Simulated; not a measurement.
The numbers below are computed, except where a source is named.
Code: a radial shooting solver on a logarithmic mesh with Libxc functionals. Model: scalar-relativistic Kohn-Sham, LDA (Slater exchange, Perdew-Wang correlation), spin-unpolarised, spherical densities, finite nucleus; Fermi nuclear charge, rms radius of each element as measured or else 0.836 A^(1/3) + 0.57 fm. Response by self-consistent Sternheimer equations with the Hartree and adiabatic LDA kernel, the relativistic mass of each level held fixed and spin-orbit coupling left out. For heavy and open-shell atoms this level of theory can miss by tens of per cent. Rank Pa3+, Mo, Kr+, Li+, N, Bk+, Sb, Cd, Sg, Sg2+ (NIST ground configurations) by static dipole polarisability, largest first.

Answer. Mo 79.44, Sg 64.43, Bk+ 52.01, Sb 50.82, Cd 44.67, Sg2+ 21.44, Pa3+ 12.63, Kr+ 10.94, N 9.041, Li+ 0.2150 bohr^3.

Time and hardware: 10 timed runs behind this took 0.07 to 1.4 s of wall time each (median 0.71 s), on one thread (processor not recorded).
